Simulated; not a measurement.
Results of a calculation; reference values are marked as such.
Os45+, 31 electrons, occupied as [Ar] 3d10 4s1.5 4p1 4f0.5 (fractional occupations, a model configuration).

Code: a radial shooting solver on a logarithmic mesh with Libxc functionals. Model: scalar-relativistic Kohn-Sham, LDA (Slater exchange, Perdew-Wang correlation), spin-unpolarised, spherical densities, point nucleus.

Energy parts (hartree):
| part | energy |
|---|---|
| total | -15840.4854 |
| kinetic | 17694.9492 |
| electron-nucleus | -36384.1518 |
| Hartree | 3089.9779 |
| exchange-correlation | -241.2607 |

Orbitals (lengths in bohr, moments of r in powers of bohr; r(90%) holds 90 % of the orbital's charge):
orbital  occ.  eigenvalue (hartree)      <r>  r(90%)      <r^2>
1s          2             -2796.445  0.01774  0.0323  0.0004337
2s          2             -554.7517  0.07480   0.116   0.006622
2p          6             -494.0170  0.06715   0.109   0.005508
3s          2             -188.2009   0.1908   0.279    0.04156
3p          6             -170.2770   0.1905   0.284    0.04196
3d         10             -150.9606   0.1714   0.264    0.03420
4s        1.5             -91.08932   0.3794   0.536     0.1618
4p          1             -84.28561   0.3889   0.554     0.1711
4f        0.5             -69.65122   0.3534   0.519     0.1403

The highest occupied level is 4f at -1895.3 eV. Summed over all electrons, <r^2> = 1.208 bohr^2, which gives a Langevin (diamagnetic) susceptibility term of -0.957 x 10^-6 cm^3/mol. The density falls to 0.001 e/bohr^3 at r = 0.93 bohr.

The calculation behind this took 0.15 s of wall time on one thread (processor not recorded).
